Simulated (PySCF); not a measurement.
PySCF input for CuF₂, SMILES [F][Cu+][F] (connectivity only; charge and spin as stated), charge +1, multiplicity 3, r2SCAN/def2-TZVPD. Coordinates come from a PBE0-D3(BJ)/def2-TZVP optimisation. The multiplicity is an assumed one; other spin states were not compared.

```python
import numpy as np
from pyscf import gto, scf, dft, lo
from pyscf.data import radii
from pyscf.prop.polarizability import uks as pol

mol = gto.M(
    atom='''
    Cu    0.00000000    0.00000000    0.00000000
    F     0.00000000    0.00000000   -1.69963492
    F     0.00000000    0.00000000    1.69963492
    ''',
    basis='def2-TZVPD',
    charge=1,
    spin=2,
    max_memory=1600,
    verbose=4,
)
mf = dft.UKS(mol, xc='r2scan').density_fit(auxbasis='def2-universal-jkfit')
mf.grids.level = 4
mf.conv_tol = 1e-10
mf.max_cycle = 100
mf.kernel()
fine, coarse = mf.grids, dft.Grids(mol).set(level=1).build(with_non0tab=True)
for _ in range(3):  # follow internal instabilities
    mf.grids = coarse
    mo, _, stable, _ = mf.stability(return_status=True, nroots=4)
    mf.grids = fine
    if stable:
        break
    mf.kernel(mf.make_rdm1(mo, mf.mo_occ))
mf.analyze()

# [left out here: the lines that compute and print the populations, bond orders and multipoles]
```

Output:

```
[...]
MO #119 energy= 8.15899802356395   | 8.25075842657975   occ= 0 | 0
MO #120 energy= 8.1590196608361    | 8.25075842657978   occ= 0 | 0
MO #121 energy= 8.19299993613584   | 8.26384316881698   occ= 0 | 0
MO #122 energy= 8.19299993613587   | 8.26385485467521   occ= 0 | 0
MO #123 energy= 8.22277214243056   | 8.28077613842244   occ= 0 | 0
MO #124 energy= 8.22277214243061   | 8.2807761384225    occ= 0 | 0
MO #125 energy= 8.41669573433464   | 8.46460133761236   occ= 0 | 0
MO #126 energy= 8.65531555835248   | 8.70304360401425   occ= 0 | 0
MO #127 energy= 56.6776635150031   | 56.6828044547531   occ= 0 | 0
MO #128 energy= 56.821638419923    | 56.826792860357    occ= 0 | 0

To work with the spin densities directly, `use mulliken_meta_spin()` only printing them here.

 ** Mulliken spin pop alpha/beta on meta-lowdin orthogonal AOs **
 ** Mulliken Spin Density (per AO)  **
spin_pop of  0 Cu 1s       -0.00000
spin_pop of  0 Cu 2s       -0.00001
spin_pop of  0 Cu 3s        0.00005
spin_pop of  0 Cu 4s       -0.02329
spin_pop of  0 Cu 5s       -0.00120
spin_pop of  0 Cu 6s        0.00007
spin_pop of  0 Cu 2px      -0.00000
spin_pop of  0 Cu 2py      -0.00000
spin_pop of  0 Cu 2pz      -0.00000
spin_pop of  0 Cu 3px      -0.00001
spin_pop of  0 Cu 3py      -0.00001
spin_pop of  0 Cu 3pz      -0.00000
spin_pop of  0 Cu 4px      -0.00272
spin_pop of  0 Cu 4py      -0.00272
spin_pop of  0 Cu 4pz      -0.00072
spin_pop of  0 Cu 5px       0.00009
spin_pop of  0 Cu 5py       0.00009
spin_pop of  0 Cu 5pz      -0.00001
spin_pop of  0 Cu 6px      -0.00020
spin_pop of  0 Cu 6py      -0.00020
spin_pop of  0 Cu 6pz       0.00007
spin_pop of  0 Cu 3dxy     -0.00102
spin_pop of  0 Cu 3dyz      0.42109
spin_pop of  0 Cu 3dz^2     0.00572
spin_pop of  0 Cu 3dxz      0.42109
spin_pop of  0 Cu 3dx2-y2   -0.00101
spin_pop of  0 Cu 4dxy      0.00089
spin_pop of  0 Cu 4dyz      0.00251
spin_pop of  0 Cu 4dz^2     0.00032
spin_pop of  0 Cu 4dxz      0.00251
spin_pop of  0 Cu 4dx2-y2    0.00089
spin_pop of  0 Cu 5dxy      0.00008
spin_pop of  0 Cu 5dyz      0.00014
spin_pop of  0 Cu 5dz^2    -0.00000
spin_pop of  0 Cu 5dxz      0.00014
spin_pop of  0 Cu 5dx2-y2    0.00008
spin_pop of  0 Cu 6dxy     -0.00002
spin_pop of  0 Cu 6dyz      0.00015
spin_pop of  0 Cu 6dz^2     0.00005
spin_pop of  0 Cu 6dxz      0.00015
spin_pop of  0 Cu 6dx2-y2   -0.00002
spin_pop of  0 Cu 4f-3     -0.00000
spin_pop of  0 Cu 4f-2      0.00000
spin_pop of  0 Cu 4f-1      0.00001
spin_pop of  0 Cu 4f+0     -0.00001
spin_pop of  0 Cu 4f+1      0.00001
spin_pop of  0 Cu 4f+2      0.00000
spin_pop of  0 Cu 4f+3     -0.00000
spin_pop of  1 F 1s       -0.00001
spin_pop of  1 F 2s        0.00253
spin_pop of  1 F 3s       -0.00027
spin_pop of  1 F 4s       -0.00003
spin_pop of  1 F 5s       -0.00004
spin_pop of  1 F 6s       -0.00004
spin_pop of  1 F 2px       0.28959
spin_pop of  1 F 2py       0.28959
spin_pop of  1 F 2pz       0.00811
spin_pop of  1 F 3px       0.00024
spin_pop of  1 F 3py       0.00024
spin_pop of  1 F 3pz      -0.00025
spin_pop of  1 F 4px      -0.00002
spin_pop of  1 F 4py      -0.00002
spin_pop of  1 F 4pz      -0.00015
spin_pop of  1 F 5px       0.00007
spin_pop of  1 F 5py       0.00007
spin_pop of  1 F 5pz      -0.00017
spin_pop of  1 F 3dxy     -0.00000
spin_pop of  1 F 3dyz     -0.00016
spin_pop of  1 F 3dz^2    -0.00012
spin_pop of  1 F 3dxz     -0.00016
spin_pop of  1 F 3dx2-y2   -0.00000
spin_pop of  1 F 4dxy      0.00001
spin_pop of  1 F 4dyz     -0.00010
spin_pop of  1 F 4dz^2    -0.00001
spin_pop of  1 F 4dxz     -0.00010
spin_pop of  1 F 4dx2-y2    0.00001
spin_pop of  1 F 5dxy      0.00002
spin_pop of  1 F 5dyz     -0.00012
spin_pop of  1 F 5dz^2    -0.00003
spin_pop of  1 F 5dxz     -0.00012
spin_pop of  1 F 5dx2-y2    0.00002
spin_pop of  1 F 4f-3     -0.00000
spin_pop of  1 F 4f-2     -0.00000
spin_pop of  1 F 4f-1     -0.00002
spin_pop of  1 F 4f+0     -0.00002
spin_pop of  1 F 4f+1     -0.00002
spin_pop of  1 F 4f+2     -0.00000
spin_pop of  1 F 4f+3     -0.00000
spin_pop of  2 F 1s       -0.00001
spin_pop of  2 F 2s        0.00253
spin_pop of  2 F 3s       -0.00027
spin_pop of  2 F 4s       -0.00003
spin_pop of  2 F 5s       -0.00004
spin_pop of  2 F 6s       -0.00004
spin_pop of  2 F 2px       0.28959
spin_pop of  2 F 2py       0.28959
spin_pop of  2 F 2pz       0.00811
spin_pop of  2 F 3px       0.00024
spin_pop of  2 F 3py       0.00024
spin_pop of  2 F 3pz      -0.00025
spin_pop of  2 F 4px      -0.00002
spin_pop of  2 F 4py      -0.00002
spin_pop of  2 F 4pz      -0.00015
spin_pop of  2 F 5px       0.00007
spin_pop of  2 F 5py       0.00007
spin_pop of  2 F 5pz      -0.00017
spin_pop of  2 F 3dxy     -0.00000
spin_pop of  2 F 3dyz     -0.00016
spin_pop of  2 F 3dz^2    -0.00012
spin_pop of  2 F 3dxz     -0.00016
spin_pop of  2 F 3dx2-y2   -0.00000
spin_pop of  2 F 4dxy      0.00001
spin_pop of  2 F 4dyz     -0.00010
spin_pop of  2 F 4dz^2    -0.00001
spin_pop of  2 F 4dxz     -0.00010
spin_pop of  2 F 4dx2-y2    0.00001
spin_pop of  2 F 5dxy      0.00002
spin_pop of  2 F 5dyz     -0.00012
spin_pop of  2 F 5dz^2    -0.00003
spin_pop of  2 F 5dxz     -0.00012
spin_pop of  2 F 5dx2-y2    0.00002
spin_pop of  2 F 4f-3     -0.00000
spin_pop of  2 F 4f-2     -0.00000
spin_pop of  2 F 4f-1     -0.00002
spin_pop of  2 F 4f+0     -0.00002
spin_pop of  2 F 4f+1     -0.00002
spin_pop of  2 F 4f+2     -0.00000
spin_pop of  2 F 4f+3     -0.00000
 ** Mulliken Spin Density (per atom)  **
spin density of  0 Cu =      0.82300
spin density of  1 F =      0.58850
spin density of  2 F =      0.58850
 ** Mulliken pop alpha/beta on meta-lowdin orthogonal AOs **
 ** Mulliken pop       alpha | beta **
pop of  0 Cu 1s        0.99999 | 0.99999
pop of  0 Cu 2s        0.99989 | 0.99989
pop of  0 Cu 3s        0.99980 | 0.99975
pop of  0 Cu 4s        0.16134 | 0.18463
pop of  0 Cu 5s        0.00516 | 0.00636
pop of  0 Cu 6s        0.00063 | 0.00056
pop of  0 Cu 2px       0.99998 | 0.99998
pop of  0 Cu 2py       0.99998 | 0.99998
pop of  0 Cu 2pz       0.99998 | 0.99998
pop of  0 Cu 3px       0.99998 | 0.99999
pop of  0 Cu 3py       0.99998 | 0.99999
pop of  0 Cu 3pz       0.99997 | 0.99997
pop of  0 Cu 4px       0.00121 | 0.00393
pop of  0 Cu 4py       0.00121 | 0.00393
pop of  0 Cu 4pz       0.00230 | 0.00302
pop of  0 Cu 5px       0.00029 | 0.00021
pop of  0 Cu 5py       0.00029 | 0.00021
pop of  0 Cu 5pz       0.00122 | 0.00124
pop of  0 Cu 6px       0.00066 | 0.00086
pop of  0 Cu 6py       0.00066 | 0.00086
pop of  0 Cu 6pz       0.00012 | 0.00005
pop of  0 Cu 3dxy      0.99776 | 0.99877
pop of  0 Cu 3dyz      0.99601 | 0.57492
pop of  0 Cu 3dz^2     0.96082 | 0.95510
pop of  0 Cu 3dxz      0.99601 | 0.57492
pop of  0 Cu 3dx2-y2    0.99776 | 0.99877
pop of  0 Cu 4dxy      0.00180 | 0.00091
pop of  0 Cu 4dyz      0.00253 | 0.00002
pop of  0 Cu 4dz^2     0.00161 | 0.00129
pop of  0 Cu 4dxz      0.00253 | 0.00002
pop of  0 Cu 4dx2-y2    0.00180 | 0.00091
pop of  0 Cu 5dxy      0.00017 | 0.00009
pop of  0 Cu 5dyz      0.00014 | 0.00000
pop of  0 Cu 5dz^2     0.00009 | 0.00009
pop of  0 Cu 5dxz      0.00014 | 0.00000
pop of  0 Cu 5dx2-y2    0.00017 | 0.00009
pop of  0 Cu 6dxy      0.00012 | 0.00015
pop of  0 Cu 6dyz      0.00088 | 0.00073
pop of  0 Cu 6dz^2     0.00102 | 0.00097
pop of  0 Cu 6dxz      0.00088 | 0.00073
pop of  0 Cu 6dx2-y2    0.00012 | 0.00015
pop of  0 Cu 4f-3      0.00000 | 0.00000
pop of  0 Cu 4f-2      0.00000 | 0.00000
pop of  0 Cu 4f-1      0.00003 | 0.00002
pop of  0 Cu 4f+0      0.00005 | 0.00006
pop of  0 Cu 4f+1      0.00003 | 0.00002
pop of  0 Cu 4f+2      0.00000 | 0.00000
pop of  0 Cu 4f+3      0.00000 | 0.00000
pop of  1 F 1s        0.99998 | 0.99998
pop of  1 F 2s        0.97660 | 0.97408
pop of  1 F 3s        0.00120 | 0.00146
pop of  1 F 4s        0.00018 | 0.00021
pop of  1 F 5s        0.00038 | 0.00042
pop of  1 F 6s        0.00030 | 0.00034
pop of  1 F 2px       0.99595 | 0.70636
pop of  1 F 2py       0.99595 | 0.70636
pop of  1 F 2pz       0.94730 | 0.93919
pop of  1 F 3px       0.00069 | 0.00045
pop of  1 F 3py       0.00069 | 0.00045
pop of  1 F 3pz       0.00073 | 0.00098
pop of  1 F 4px       0.00008 | 0.00011
pop of  1 F 4py       0.00008 | 0.00011
pop of  1 F 4pz       0.00097 | 0.00113
pop of  1 F 5px       0.00014 | 0.00007
pop of  1 F 5py       0.00014 | 0.00007
pop of  1 F 5pz       0.00065 | 0.00083
pop of  1 F 3dxy      0.00000 | 0.00000
pop of  1 F 3dyz      0.00101 | 0.00117
pop of  1 F 3dz^2     0.00238 | 0.00250
pop of  1 F 3dxz      0.00101 | 0.00117
pop of  1 F 3dx2-y2    0.00000 | 0.00000
pop of  1 F 4dxy      0.00002 | 0.00001
pop of  1 F 4dyz      0.00074 | 0.00084
pop of  1 F 4dz^2     0.00156 | 0.00156
pop of  1 F 4dxz      0.00074 | 0.00084
pop of  1 F 4dx2-y2    0.00002 | 0.00001
pop of  1 F 5dxy      0.00005 | 0.00003
pop of  1 F 5dyz      0.00052 | 0.00063
pop of  1 F 5dz^2     0.00077 | 0.00080
pop of  1 F 5dxz      0.00052 | 0.00063
pop of  1 F 5dx2-y2    0.00005 | 0.00003
pop of  1 F 4f-3      0.00000 | 0.00000
pop of  1 F 4f-2      0.00000 | 0.00000
pop of  1 F 4f-1      0.00000 | 0.00002
pop of  1 F 4f+0      0.00001 | 0.00003
pop of  1 F 4f+1      0.00000 | 0.00002
pop of  1 F 4f+2      0.00000 | 0.00000
pop of  1 F 4f+3      0.00000 | 0.00000
pop of  2 F 1s        0.99998 | 0.99998
pop of  2 F 2s        0.97660 | 0.97408
pop of  2 F 3s        0.00120 | 0.00146
pop of  2 F 4s        0.00018 | 0.00021
pop of  2 F 5s        0.00038 | 0.00042
pop of  2 F 6s        0.00030 | 0.00034
pop of  2 F 2px       0.99595 | 0.70636
pop of  2 F 2py       0.99595 | 0.70636
pop of  2 F 2pz       0.94730 | 0.93919
pop of  2 F 3px       0.00069 | 0.00045
pop of  2 F 3py       0.00069 | 0.00045
pop of  2 F 3pz       0.00073 | 0.00098
pop of  2 F 4px       0.00008 | 0.00011
pop of  2 F 4py       0.00008 | 0.00011
pop of  2 F 4pz       0.00097 | 0.00113
pop of  2 F 5px       0.00014 | 0.00007
pop of  2 F 5py       0.00014 | 0.00007
pop of  2 F 5pz       0.00065 | 0.00083
pop of  2 F 3dxy      0.00000 | 0.00000
pop of  2 F 3dyz      0.00101 | 0.00117
pop of  2 F 3dz^2     0.00238 | 0.00250
pop of  2 F 3dxz      0.00101 | 0.00117
pop of  2 F 3dx2-y2    0.00000 | 0.00000
pop of  2 F 4dxy      0.00002 | 0.00001
pop of  2 F 4dyz      0.00074 | 0.00084
pop of  2 F 4dz^2     0.00156 | 0.00156
pop of  2 F 4dxz      0.00074 | 0.00084
pop of  2 F 4dx2-y2    0.00002 | 0.00001
pop of  2 F 5dxy      0.00005 | 0.00003
pop of  2 F 5dyz      0.00052 | 0.00063
pop of  2 F 5dz^2     0.00077 | 0.00080
pop of  2 F 5dxz      0.00052 | 0.00063
pop of  2 F 5dx2-y2    0.00005 | 0.00003
pop of  2 F 4f-3      0.00000 | 0.00000
pop of  2 F 4f-2      0.00000 | 0.00000
pop of  2 F 4f-1      0.00000 | 0.00002
pop of  2 F 4f+0      0.00001 | 0.00003
pop of  2 F 4f+1      0.00000 | 0.00002
pop of  2 F 4f+2      0.00000 | 0.00000
pop of  2 F 4f+3      0.00000 | 0.00000
In total            24.00000 | 22.00000
 [note: PySCF takes these on meta-Lowdin orbitals]
 ** Mulliken atomic charges   ( Nelec_alpha | Nelec_beta ) **
charge of  0Cu =      1.54875  (    14.13713     13.31412 )
charge of  1F =     -0.27438  (     4.93144      4.34294 )
charge of  2F =     -0.27438  (     4.93144      4.34294 )

WARN: System has nonzero charge 1; the dipole moment is origin-dependent.
Location of origin: [0. 0. 0.]

Dipole moment(X, Y, Z, Debye):  0.00000, -0.00000,  0.00000
Mulliken charges [ 1.3817 -0.1908 -0.1908] spin [0.8284 0.5858 0.5858]
lowdin charges [ 1.2545 -0.1273 -0.1273] spin [0.8733 0.5633 0.5633]
meta_lowdin charges [ 1.5488 -0.2744 -0.2744] spin [0.823  0.5885 0.5885]
bond order Cu1-F2: Mayer 0.931, Wiberg (Lowdin) 1.445
bond order Cu1-F3: Mayer 0.931, Wiberg (Lowdin) 1.445
bond order F2-F3: Mayer 0.196, Wiberg (Lowdin) 0.419
dipole / D [ 0. -0.  0.] traceless quadrupole (Buckingham) / D A [[ 0.3143  0.      0.    ]
 [ 0.      0.3143  0.    ]
 [ 0.      0.     -0.6287]]
ESP charges [ 1.089  -0.0445 -0.0445]
Isotropic polarizability 26.2398886188
Polarizability anisotropy 39.3250543679
```

The run converged.
